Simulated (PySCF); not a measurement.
Isomers of C12H16S2Ta (doublet state). Computed with PBE0-D3(BJ)/def2-SVP geometry optimisation, gas phase, def2 core potentials past Kr (PySCF 2.14.0). One conformer each; no zero-point energy, no entropy. No frequencies were run at this level. Point groups hold within 0.08 Å. The open-shell SCF solutions weren't tested for stability.

Question: Order them by energy at this level, lowest first, and give relative energies in kJ/mol.
A. TaCp2(SMe)2, `C[S][Ta+2]12345678([S]C)(<-[cH]9[cH]->1[cH]->2[cH-]->3[cH]->49)<-[cH]1[cH]->5[cH]->6[cH-]->7[cH]->81` [radical]
B. `C[c-]12->[Ta+2]3456789([SH])([SH])(<-[cH]([cH]->3[cH]->41)[cH]->52)<-[cH]1[cH]->6[cH]->7[c-]->8(C)[cH]->91` (Ta(C5H4Me)2(SH)2) [radical]

Answer: B (0.0), A (81.2).

| SMILES | E (Eh) | E rel (kJ/mol) | dipole (D) | point group | A, B, C (MHz) | ⟨S²⟩ |
| --- | --- | --- | --- | --- | --- | --- |
| C[c-]12->[Ta+2]3456789([SH])([SH])(<-[cH]([cH]->3[cH]->41)[cH]->52)<-[cH]1[cH]->6[cH]->7[c-]->8(C)[cH]->91 | -1319.05458 | 0.0 | 4.77 | C1 | 615.5, 449.1, 421.9 | 0.755 |
| C[S][Ta+2]12345678([S]C)(<-[cH]9[cH]->1[cH]->2[cH-]->3[cH]->49)<-[cH]1[cH]->5[cH]->6[cH-]->7[cH]->81 | -1319.02365 | 81.2 | 4.23 | C1 | 521.6, 472.8, 462.9 | 0.755 |

Cost: of two timed runs behind this (PBE0-D3(BJ)/def2-SVP geometry optimisation; inputs of 31 atoms), the shorter took 43 min of wall time and the longer 62 min, on one thread of Arm Neoverse V2 or Intel Xeon 6975P-C. The hosts were shared with other jobs, which can slow a run.
